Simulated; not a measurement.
# Which is lower?

The two ends of one reaction step of CH$_{7}$Cl$_{2}$NSi, singlet (PBE0-D4/def2-TZVP).

A:

```
12
angstrom
Si 0.2393 -0.8004 -1.1016
Cl 0.9225 -2.3249 0.3794
H -1.0984 -1.4061 -1.1721
H 1.4055 -1.0275 -1.9674
Cl -0.4250 0.9630 -2.2985
H 1.2838 0.1018 0.8751
N 0.5209 0.4573 0.3009
C -0.6880 0.6441 1.1340
H 0.7793 1.3413 -0.1348
H -0.9544 -0.3185 1.5674
H -1.4911 1.0024 0.4921
H -0.4942 1.3673 1.9256
```

B:

```json
{"atom": "Si1", "x (Å)": "-0.0518", "y (Å)": "-0.3494", "z (Å)": "-1.4754"}
{"atom": "Cl2", "x (Å)": "1.7221", "y (Å)": "-1.8974", "z (Å)": "1.7157"}
{"atom": "H3", "x (Å)": "-0.8978", "y (Å)": "-1.5326", "z (Å)": "-1.2230"}
{"atom": "H4", "x (Å)": "1.2014", "y (Å)": "-0.6460", "z (Å)": "-2.1972"}
{"atom": "Cl5", "x (Å)": "-1.1601", "y (Å)": "0.9475", "z (Å)": "-2.6298"}
{"atom": "H6", "x (Å)": "1.1720", "y (Å)": "-0.9631", "z (Å)": "0.9409"}
{"atom": "N7", "x (Å)": "0.3770", "y (Å)": "0.3244", "z (Å)": "0.0577"}
{"atom": "C8", "x (Å)": "-0.6661", "y (Å)": "0.7149", "z (Å)": "1.0052"}
{"atom": "H9", "x (Å)": "1.1278", "y (Å)": "1.0034", "z (Å)": "0.0246"}
{"atom": "H10", "x (Å)": "-1.4185", "y (Å)": "-0.0747", "z (Å)": "1.0547"}
{"atom": "H11", "x (Å)": "-1.1649", "y (Å)": "1.6463", "z (Å)": "0.7224"}
{"atom": "H12", "x (Å)": "-0.2408", "y (Å)": "0.8267", "z (Å)": "2.0043"}
```

Basis: def2-TZVPP; cores frozen in the correlated methods. B3LYP uses VWN-RPA correlation.

Task: Which structure is lower at CCSD(T), and by how much? (To be estimated.)

Result: The calculation gives: A, by 20.8 kJ/mol (electronic energy, against the other). By their contacts, A is CH₇Cl₂NSi ([CH3][NH2][SiH2]([Cl])[Cl]) and B is a complex of CH₆ClNSi ([CH3][NH][SiH2][Cl]) + HCl.

All methods give the same order:

```tsv
method	E(B) − E(A) (kJ/mol)
SPW92	36.9
PBE-D4	24.3
BLYP-D4	12.3
r2SCAN-D4	25.5
B97M-V	25.8
PBE0-D4	29.2
B3LYP-D4	17.0
r2SCAN0-D4	29.9
BHLYP-D4	23.0
CAM-B3LYP-D4	18.4
wB97X-V	27.5
wB97M-V	31.4
B2PLYP	16.3
PBE-QIDH	30.2
RPA on PBE	15.5
HF	12.5
MP2	23.6
CCSD	19.8
CCSD(T)	20.8
```

T1 diagnostic: at most 0.010.

Labels in which every atom is bracketed show which atoms are joined, not bond orders.

For scale, one of the runs: CCSD(T)/def2-TZVPP, 286 basis functions, launched by `dft run in.yaml --threads 8 --pin off --events-out ev --progress --plain --max-ram 19148MiB`. Time: 2.6 min of wall clock on 8 CPU threads of an Arm Neoverse V2; the host was shared. Peak host memory: 8.2 GiB.
